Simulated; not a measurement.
Results of a calculation; reference values are marked as such.
The actinium ion Ac3+, 86 electrons, occupied as [Rn]. Level of theory: scalar-relativistic Kohn-Sham, PBE, spin-polarised, spherical densities, point nucleus (a radial shooting solver on a logarithmic mesh with Libxc functionals).

Radial electron density D(r) = 4 pi r^2 rho(r):

r (bohr)   D(r) (e/bohr)
0.0008766          15.71
0.00102            19.28
0.001179           23.31
0.001361           28.06
0.001584           33.94
0.00183            40.40
0.00213            48.18
0.00246            56.46
0.002864           66.09
0.003308           75.88
0.00382            86.06
0.004447           96.80
0.005136           106.4
0.005979           115.3
0.006905           121.9
0.007975           126.0
0.009284           127.3
0.01072            125.6
0.01248            121.4
0.01441            116.6
0.01665            112.8
0.01938            112.5
0.02238            117.5
0.02606            129.0
0.03009            144.2
0.03503            160.6
0.04046            171.1
0.04672            172.5
0.05439            163.4
0.06282            149.3
0.07313            138.0
0.08446            138.1
0.09754            149.1
0.1136             162.7
0.1311             163.9
0.1527             146.2
0.1763             120.0
0.2053             100.7
0.237              100.7
0.2738             111.8
0.3187             116.4
0.3681             103.2
0.4285             76.59
0.4948             53.52
0.5715             40.83
0.6653             36.09
0.7684             32.69
0.8945             26.36
1.033              19.20
1.193              13.56
1.389              10.09
1.604              8.138
1.867              6.223
2.157              4.227
2.511              2.312
2.899              1.058
3.348             0.3873
3.898             0.1018
4.502            0.02113
5.241           0.002765
6.053          0.0002695

D(r) has 4 maxima, at r = 0.00914, 0.0442, 0.124, 0.309 bohr, and minima at 0.0182, 0.0786, 0.221 bohr, inside which lie 1.85, 10.90, 30.15 electrons.

The run behind this took 0.43 s (wall time) on one thread (processor not recorded).
